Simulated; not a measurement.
Reactions of `F[SiH](Cl)C[SiH3]`.

Gas-phase electronic energies from the program, PBE0-D4/def2-TZVP geometries. CCSD(T)/CBS is the MP2 limit (def2-TZVPP, def2-QZVPP) plus CCSD(T) − MP2 in def2-TZVPP, frozen cores. This one scheme is used for every species. Functionals use def2-TZVPP. For As, Ge, Se outer-core shells are correlated without core-valence functions, which leaves a few kJ/mol of doubt a bond. Scalar relativity is left out up to krypton. One conformer a species, not always the lowest.

```json
{"reaction": "`F[SiH](Cl)C[SiH3]` + `[CH3][GeH2][F]` → `[F][GeH2][CH2][SiH3]` + `C[SiH](F)Cl`", "CCSD(T)/CBS(def2) (eV)": "?"}
{"reaction": "`F[SiH](Cl)C[SiH3]` + `O[Si]1(O)CO1` → `O[Si]1(O[SiH3])CO1` + `C[SiH](F)Cl`", "CCSD(T)/CBS(def2) (eV)": "-1.05"}
{"reaction": "`F[SiH](Cl)C[SiH3]` + `C[SeH]` → `C[Se][SiH](F)Cl` + `C[SiH3]`", "CCSD(T)/CBS(def2) (eV)": "?"}
{"reaction": "`F[SiH](Cl)C[SiH3]` + `OC(F)Cl` → `[SiH3]C[SiH2]Cl` + `OC(F)(F)Cl`", "CCSD(T)/CBS(def2) (eV)": "2.06"}
{"reaction": "`F[SiH](Cl)C[SiH3]` + `C=CCC#N` → `N#C[SiH](F)Cl` + `C=CCC[SiH3]`", "CCSD(T)/CBS(def2) (eV)": "0.29"}
{"reaction": "`F[SiH](Cl)C[SiH3]` + `[SiH3][AsH2]` → `[SiH3]C[AsH][SiH3]` + `F[SiH2]Cl`", "CCSD(T)/CBS(def2) (eV)": "0.51"}
{"reaction": "`F[SiH](Cl)C[SiH3]` + `[CH3][AlH][O][SiH3]` → `[CH3][AlH][O][SiH2][SiH3]` + `C[SiH](F)Cl`", "CCSD(T)/CBS(def2) (eV)": "?"}
{"reaction": "`F[SiH](Cl)C[SiH3]` + `C#[C][GeH3]` → `F[SiH](Cl)C#[C][GeH3]` + `C[SiH3]`", "CCSD(T)/CBS(def2) (eV)": "-0.25"}
{"reaction": "`F[SiH](Cl)C[SiH3]` + `[NH2][GeH2][Cl]` → `F[SiH](Cl)[NH][GeH2][Cl]` + `C[SiH3]`", "CCSD(T)/CBS(def2) (eV)": "-0.67"}
{"reaction": "`F[SiH](Cl)C[SiH3]` + `[Cl][GeH3]` → `F[SiH](Cl)[GeH2][Cl]` + `C[SiH3]`", "CCSD(T)/CBS(def2) (eV)": "0.14"}
```

(1) Fill in the missing values. (Best estimate.)

Largest T1 diagnostic: 0.012, for `C#[C][GeH3]`.

Answers

(1) The program gave: `F[SiH](Cl)C[SiH3]` + `[CH3][GeH2][F]` → `[F][GeH2][CH2][SiH3]` + `C[SiH](F)Cl`: 0.00 eV; `F[SiH](Cl)C[SiH3]` + `C[SeH]` → `C[Se][SiH](F)Cl` + `C[SiH3]`: -0.51 eV; `F[SiH](Cl)C[SiH3]` + `[CH3][AlH][O][SiH3]` → `[CH3][AlH][O][SiH2][SiH3]` + `C[SiH](F)Cl`: +0.06 eV.

Wall times of runs on species here (5 to 15 atoms): PBE0-D4/def2-TZVPP single point (26 runs), 0.7 to 10 s each on 2 to 4 threads, plus one NVIDIA H100 GPU for 2 of the runs; PBE0-D4/def2-TZVP vibrational analysis (18 runs), 14 s to 5.1 min each on 2 to 4 threads, plus one NVIDIA H100 GPU for one of the runs. They ran on various AMD EPYC, Arm Neoverse and Intel Xeon processors (where recorded). Some hosts and some GPUs were shared with other jobs. The program was a development build.
